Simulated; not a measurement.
Species: CH$_{7}$N$_{2}$Si, net charge 0, doublet state. It need not be the lowest isomer of its formula. 
Structure (B3LYP-D3(BJ)/def2-TZVP minimum search):
```
Si
N 1 1.7224
H 2 1.0050 1 123.30
H 2 1.0087 3 113.13 1 168.49
N 1 1.7334 2 105.35 3 147.56
H 5 1.0089 1 119.92 2 -59.85
H 5 1.0090 6 110.72 1 146.00
C 1 1.8884 2 114.70 3 -96.96
H 8 1.0907 1 110.55 2 60.84
H 8 1.0922 9 107.96 1 -122.02
H 8 1.0944 9 108.35 10 -117.70
```
Charge 0, spin multiplicity 2.

Total electronic energies in hartree. Valence correlation only, unless marked. UHF or UKS for open shells. No spin-orbit coupling. Non-relativistic. CBS(X,Y): correlation extrapolated as X^-3; Hartree-Fock from the larger set. [CCSD(T)-MP2]/basis is that difference in the basis named.

```
level                                                                 program  energy (Eh)
-------------------------------------------------------------  --------------  -----------
HF/STO-3G                                                             unnamed   -434.55206
HF/6-31G*                                                             unnamed   -439.77245
PBE/def2-TZVPD                                                        unnamed   -441.07193
revPBE-D3(BJ)/def2-TZVPD                                      unnamed + dftd3   -441.32708
B97M-V/def2-TZVPD                                                     unnamed   -441.31965
PBE0/def2-TZVPD                                                       unnamed   -441.11512
PBE0/def2-QZVPP                                                       unnamed   -441.13686
BHLYP-D3(BJ)/def2-TZVPD                                       unnamed + dftd3   -441.33466
r2SCANh-D4/def2-TZVPD                                         unnamed + dftd4   -441.29699
HSE06-D4/def2-TZVPD                                           unnamed + dftd4   -441.10626
B2PLYP/def2-TZVPD                                                     unnamed   -441.16259
MP2/cc-pV(T+d)Z                                                       unnamed   -440.59955
MP2/cc-pVTZ                                                           unnamed   -440.59477
SCS-MP2/6-31G                                                         unnamed   -440.03652
SCS-MP2/cc-pVTZ                                                       unnamed   -440.59363
CCSD/6-31G                                                            unnamed   -440.07142
CCSD/6-31G*                                                           unnamed   -440.34558
CCSD(T)/STO-3G                                                        unnamed   -434.77007
CCSD(T)/6-31G                                                         unnamed   -440.07913
CCSD(T)/cc-pVTZ                                                       unnamed   -440.66114
CCSD(T)/cc-pwCVTZ                                                     unnamed   -440.67653
RI-MP2/CBS(cc-pV(T+d)Z,cc-pV(Q+d)Z)+[CCSD(T)-MP2]/cc-pV(D+d)Z         unnamed    -440.7648
RI-MP2/CBS(cc-pV(T+d)Z,cc-pV(Q+d)Z)+[CCSD(T)-MP2]/cc-pV(T+d)Z         unnamed    -440.7681
```

Totals of different functionals don't rank their quality; only differences between species are comparable.
